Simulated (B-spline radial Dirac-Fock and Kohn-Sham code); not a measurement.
## Bh²⁹⁺: scattering cross sections and density moments

System: the Bh²⁹⁺ ion, 1s2 2s2 2p6 3s2 3p6 3d10 4s2 4p6 4d10 4f14 5s2 5p6 5d10 (predicted ground configuration).

Input file task.json (cfg lists n, l and occupation; rrms is the nuclear radius in fm):

```json
{"items": [{
  "Z": 107,
  "q": 29,
  "cfg": [[1, 0, 2], [2, 0, 2], [2, 1, 6], [3, 0, 2], [3, 1, 6], [3, 2, 10], [4, 0, 2], [4, 1, 6], [4, 2, 10], [4, 3, 14], [5, 0, 2], [5, 1, 6], [5, 2, 10]],
  "A": 270,
  "rrms": 5.9733,
  "do": ["scatter"],
  "s": [0.0, 0.04, 0.05, 0.06, 0.07, 0.1, 0.12, 0.16, 0.2, 0.25, 0.33, 0.42, 0.53, 0.68, 0.87, 1.11, 1.42, 1.82, 2.33, 2.98, 3.8, 4.86, 6.22],
  "pz": [0, 0.1, 0.2, 0.3, 0.4, 0.5, 0.6, 0.8, 1.0, 1.2, 1.4, 1.6, 1.8, 2.0, 2.5, 3.0, 4.0, 5.0, 7.0, 10.0, 15.0, 20.0, 30.0, 40.0, 60.0, 100.0],
  "hv_scatter": [2000, 5000, 8047.8, 17479.3, 20000, 50000, 100000, 500000]
}]}
```

Launch: `python xray_run.py task.json out`

Method: Dirac-Fock orbitals of the configuration average with a finite nucleus. Computed with a radial atomic solver.

```
Sum of ⟨r⟩                          : 21.29 bohr
Sum of ⟨r²⟩                         : 9.432 bohr²
Sum of ⟨1/r⟩                        : 1027.5 per bohr
Langevin diamagnetic susceptibility : -7.47 × 10⁻⁶ cm³/mol
Lamb shielding (α²/3)Σ⟨1/r⟩         : 18240 ppm
```

Coherent scattering is the Thomson cross section weighted by f₀², without anomalous dispersion; incoherent scattering is Klein-Nishina weighted by S. The Lamb formula is the non-relativistic shielding expression. Electron correlation is left out. A dash stands where the photon energy is too low for the impulse approximation behind that column.

```csv
hν (keV),coherent (b),incoherent (b),incoherent per electron (b)
2,3956,–,–
5,3537,–,–
8.0478,2958,5.128,0.0657
17.4793,1612,12.60,0.162
20,1400,14.22,0.182
50,426.5,24.65,0.316
100,145.0,28.72,0.368
500,8.652,21.49,0.275
```

Incoherent scattering overtakes coherent scattering between 100 and 500 keV.
